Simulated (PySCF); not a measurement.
B(H)(Cl)2(MeCN) (C₂H₄BCl₂N), SMILES CC#N.ClBCl (of its parts, which are bonded in the computed structure), neutral, multiplicity 1.

The structure is a stationary point at B3LYP-D3(BJ)/def2-SVP. The structure was generated by enumeration; whether it is a known compound was not checked.

Vertical ionisation energy (IE) and electron affinity (EA) in eV. Rows of orbital energies are one-electron estimates. Where ΔSCF, EOM or ADC give a negative EA the extra electron is unbound and the value depends on the basis.

```json
[
 {"level": "−ε(HOMO), −ε(LUMO), M06-2X/def2-TZVP (PySCF)", "IE": "(withheld)", "EA": "(withheld)"},
 {"level": "−ε(HOMO), −ε(LUMO), PBE/def2-TZVP (PySCF)", "IE": "6.22", "EA": "2.33"}
]
```

Fill in the missing entries. (Estimate from the structure and the level; the computed values follow.)


- −ε(HOMO), −ε(LUMO), M06-2X/def2-TZVP (PySCF), IE: 8.86
- −ε(HOMO), −ε(LUMO), M06-2X/def2-TZVP (PySCF), EA: 0.32
